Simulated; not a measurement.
Results of a calculation; reference values are marked as such.
Ta XLIII, 31 electrons, occupied as [Ar] 3d10 4s2 4p1.

Code: a radial shooting solver on a logarithmic mesh with Libxc functionals. Model: Dirac Kohn-Sham, RPBE, spin-unpolarised, spherical densities, point nucleus; open shells fill j = l - 1/2 first.

Energy parts (hartree):
total: -14472.9979
kinetic: 16383.1373
electron-nucleus: -33565.5946
Hartree: 2951.2172
exchange-correlation: -241.7579

Orbitals (lengths in bohr, moments of r in powers of bohr; r(max) is where P^2 peaks; r(90%) holds 90 % of the orbital's charge):
| orbital | occ. | eigenvalue (hartree) | r(90%) | r(max) | <r> | <r^2> |
|---|---|---|---|---|---|---|
| 1s1/2 | 2 | -2546.755 | 0.0339 | 0.01167 | 0.01866 | 0.0004784 |
| 2s1/2 | 2 | -497.6188 | 0.122 | 0.06698 | 0.07820 | 0.007288 |
| 2p1/2 | 2 | -479.0295 | 0.107 | 0.04988 | 0.06475 | 0.005212 |
| 2p3/2 | 4 | -432.1813 | 0.118 | 0.05659 | 0.07256 | 0.006406 |
| 3s1/2 | 2 | -166.9514 | 0.295 | 0.1873 | 0.2009 | 0.04621 |
| 3p1/2 | 2 | -158.8607 | 0.286 | 0.1753 | 0.1907 | 0.04227 |
| 3p3/2 | 4 | -148.3750 | 0.304 | 0.1886 | 0.2042 | 0.04826 |
| 3d3/2 | 4 | -135.0553 | 0.276 | 0.1474 | 0.1781 | 0.03706 |
| 3d5/2 | 6 | -132.7378 | 0.281 | 0.1511 | 0.1823 | 0.03868 |
| 4s1/2 | 2 | -80.20082 | 0.568 | 0.3976 | 0.4021 | 0.1819 |
| 4p1/2 | 1 | -76.75321 | 0.569 | 0.3929 | 0.3982 | 0.1797 |
| 4p3/2 | 0 | -73.29664 | 0.595 | 0.4137 | 0.4175 | 0.1973 |
| 4d3/2 | 0 | -67.83585 | 0.588 | 0.3956 | 0.4041 | 0.1869 |
| 4d5/2 | 0 | -67.07455 | 0.595 | 0.4014 | 0.4095 | 0.1918 |
| 4f5/2 | 0 | -61.01908 | 0.552 | 0.3290 | 0.3752 | 0.1583 |
| 4f7/2 | 0 | -60.79945 | 0.555 | 0.3312 | 0.3775 | 0.1601 |
| 5s1/2 | 0 | -47.22695 | 0.935 | 0.7007 | 0.6746 | 0.5092 |
| 5p1/2 | 0 | -45.55701 | 0.943 | 0.7041 | 0.6769 | 0.5150 |
| 5p3/2 | 0 | -43.97660 | 0.976 | 0.7315 | 0.7011 | 0.5524 |

The highest occupied level is 4p1/2 at -2088.6 eV. The density falls to 0.001 e/bohr^3 at r = 0.96 bohr. For comparison, the ionisation energy in NIST's Atomic Spectra Database is 2113 eV (theoretical). In exact Kohn-Sham theory the highest level is minus the ionisation energy, but local and semilocal functionals leave it too shallow, through self-interaction and a potential that decays too fast; potentials with the right tail come closer.

Beside tabulated values, note that spin-unpolarised runs miss the spin-polarisation part of the exchange energy of open shells.

Run time: the calculation behind this took 0.11 s of wall time on one thread (processor not recorded).
